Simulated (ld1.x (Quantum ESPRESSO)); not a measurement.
# An all-electron radial function and its pseudo partner (thorium)

Columns: radius, all-electron u(r) and pseudo u(r) of the 6d shell (level -8.65 eV) of thorium in the configuration [Xe] 4f14 5d10 5f0 6s2 6p6 6d2 7s1 7p0; PBE, scalar-relativistic, RRKJ scheme, ld1.x (Quantum ESPRESSO) 7.5.

| r (bohr) | all-electron | pseudo |
| --- | --- | --- |
| 0.168 | -0.0230 | -0.0011 |
| 0.335 | -0.1563 | -0.0085 |
| 0.503 | 0.1287 | -0.0277 |
| 0.670 | 0.2972 | -0.0620 |
| 0.838 | 0.2694 | -0.1128 |
| 1.005 | 0.1271 | -0.1782 |
| 1.172 | -0.0521 | -0.2547 |
| 1.340 | -0.2250 | -0.3377 |
| 1.508 | -0.3707 | -0.4203 |
| 1.675 | -0.4824 | -0.4959 |
| 1.842 | -0.5620 | -0.5598 |
| 2.010 | -0.6138 | -0.6086 |
| 2.178 | -0.6422 | -0.6399 |
| 2.345 | -0.6524 | -0.6539 |
| 2.512 | -0.6489 | -0.6527 |
| 2.680 | -0.6352 | -0.6392 |
| 2.848 | -0.6143 | -0.6169 |
| 3.015 | -0.5885 | -0.5895 |
| 3.182 | -0.5595 | -0.5596 |
| 3.350 | -0.5284 | -0.5284 |
| 3.518 | -0.4962 | -0.4962 |
| 3.685 | -0.4641 | -0.4641 |
| 3.852 | -0.4322 | -0.4322 |
| 4.020 | -0.4008 | -0.4008 |
| 4.188 | -0.3705 | -0.3705 |
| 4.355 | -0.3417 | -0.3417 |

Task: How many radial nodes do the two functions have?

Result: The all-electron 6d function has n − l − 1 = 3 (the table is too coarse to show those close to the nucleus); the pseudo-wave has 0, since the states of the same l below it are removed with the core.

Task: At about which radius was the pseudo-wave matched?

Result: 3.35 bohr. The columns agree to 0.0005 from 3.18 bohr on; several derivatives are matched, so the curves merge somewhat inside the radius.

Task: Is the pseudo-wave norm-conserving?

Result: Yes: the RRKJ scheme keeps the norm inside the radius equal to the all-electron one, which fixes the energy derivative of the logarithmic derivative at the level.

Timing: the run behind this needed 2.1 s on one thread (processor not recorded).
